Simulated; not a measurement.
Consider the redistribution: `O[SiH](Cl)O[SiH2]Cl` + `[GeH3][O]C1CO1` → `O[SiH](Cl)[O][GeH3]` + `Cl[SiH2]OC1CO1`.

Gas-phase electronic energies from the program, PBE0-D4/def2-TZVP geometries. CCSD(T)/CBS is the MP2 limit (def2-TZVPP, def2-QZVPP) plus CCSD(T) − MP2 in def2-TZVPP, frozen cores. Functionals use def2-TZVPP. For Ge outer-core shells are correlated without core-valence functions, which leaves a few kJ/mol of doubt a bond. Scalar relativity is left out up to krypton. Each species was taken in one conformer, which may not be the lowest.

| species | r2SCAN energy (Eh) |
| --- | --- |
| `O[SiH](Cl)O[SiH2]Cl` | -1652.43791 |
| `[GeH3][O]C1CO1` | -2307.19568 |
| `O[SiH](Cl)[O][GeH3]` | -2980.28320 |
| `Cl[SiH2]OC1CO1` | -979.35062 |

Q: Work out ΔE.

A: ΔE = (-2980.28320) + (-979.35062) − (-1652.43791) − (-2307.19568) = -0.00023 Eh = -0.01 eV. CCSD(T)/CBS gives -0.01 eV.

Largest T1 diagnostic among the species: 0.012.

In def2-TZVPP, CCSD(T) changes the Hartree–Fock value by +0.04 eV (the triples alone add +0.01 eV) and MP2 changes it by +0.05 eV.

Wall times of runs on species here: CCSD(T)/def2-TZVPP single point (4 runs), 4.2 s to 5 min each. They ran on 2 to 4 threads of various AMD EPYC and Arm Neoverse processors, plus one NVIDIA H100 GPU for one of the runs. Shared hosts and GPUs; development build.
